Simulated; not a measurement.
All-electron atom: Ra5+ in [Hg] 6p3. All-electron calculation, Dirac Kohn-Sham, LDA (Slater exchange, Perdew-Wang correlation), spin-unpolarised, spherical densities, finite nucleus; open shells are shared between the two j in proportion to 2j + 1; Fermi nuclear charge, rms radius 5.7211 fm. Program: a radial shooting solver on a logarithmic mesh with Libxc functionals.

Unscreened Slater integrals over Kohn-Sham orbitals (eV). Large and small components are both included.

\begin{tabular}{lr}
integral & value \\ \hline
F0(6p3/2,6p3/2) & 12.647 \\
F2(6p3/2,6p3/2) & 6.9960 \\
F0(6p3/2,6p1/2) & 13.203 \\
G2(6p3/2,6p1/2) & 6.9959 \\
F0(6p3/2,6s1/2) & 13.707 \\
G1(6p3/2,6s1/2) & 8.4013 \\
F0(6p3/2,5d5/2) & 15.255 \\
F2(6p3/2,5d5/2) & 5.2900 \\
G1(6p3/2,5d5/2) & 1.6606 \\
G3(6p3/2,5d5/2) & 1.5863 \\
F0(6p1/2,6p1/2) & 13.887 \\
F0(6p1/2,6s1/2) & 14.519 \\
G1(6p1/2,6s1/2) & 10.008 \\
F0(6p1/2,5d5/2) & 16.503 \\
G3(6p1/2,5d5/2) & 2.2751 \\
F0(6s1/2,6s1/2) & 15.284 \\
F0(6s1/2,5d5/2) & 17.814 \\
G2(6s1/2,5d5/2) & 3.4755 \\
F0(5d5/2,5d5/2) & 24.443 \\
F2(5d5/2,5d5/2) & 12.958 \\
F4(5d5/2,5d5/2) & 8.7907 \\
\end{tabular}

Cost: the run behind this took 0.21 s of wall time on one thread (processor not recorded).
